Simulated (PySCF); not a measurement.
Energies: ωB97X-D3(BJ)/def2-TZVP (PySCF, density fitting, integration grid level 2) on PBE0-D3(BJ)/def2-SVP structures. ωB97X-D3(BJ) is ωB97X-V with D3(BJ) in place of VV10. Enthalpies at 298.15 K use unscaled PBE0-D3(BJ)/def2-SVP harmonic frequencies.

Rank by proton affinities (298 K, kJ/mol) at the best site tried, lowest first.
A. tert-amylamine, `CCC(C)(C)N` (C5H13N)
B. cyanoacetylene, `C#CC#N` (C3HN)
C. methyl chloride, `CCl` (CH3Cl)
D. `C=C=S` (C2H2S)
E. hydrogen iodide, `I` (HI)
F. acrylamide, `C=CC(N)=O` (C3H5NO)

E (633), C (655), B (760), D (847), F (876), A (952).

Sites or products: methyl chloride: `C[ClH+]`; hydrogen iodide: [H2I]+; cyanoacetylene: `C#CC#[NH+]`; tert-amylamine: `CCC(C)(C)[NH3+]`; ethenethione: `CC#[S+]`; acrylamide: `C=CC(N)=[OH+]`.

Others at the same level:
```tsv
molecule	proton affinities (298 K, kJ/mol) at the best site tried
OCC(F)F (C2H4F2O)	738
methanesulfonic acid, CS(=O)(=O)O (CH4O3S)	764
furan, c1ccoc1 (C4H4O)	834
methyl acrylate, C=CC(=O)OC (C4H6O2)	836
1,3,5-triazine, c1ncncn1 (C3H3N3)	854
```

Notes. methyl chloride: the best site listed is a halogen, a weak base; protonation of a C–C, C–H or other σ bond isn't listed and may be favoured.

Timing: 11 timed runs behind this (inputs of 2 to 19 atoms) took 13 s to 28 min of wall time each (median 6.5 min), on one thread of various Arm Neoverse and Intel Xeon processors. The hosts were shared with other jobs.
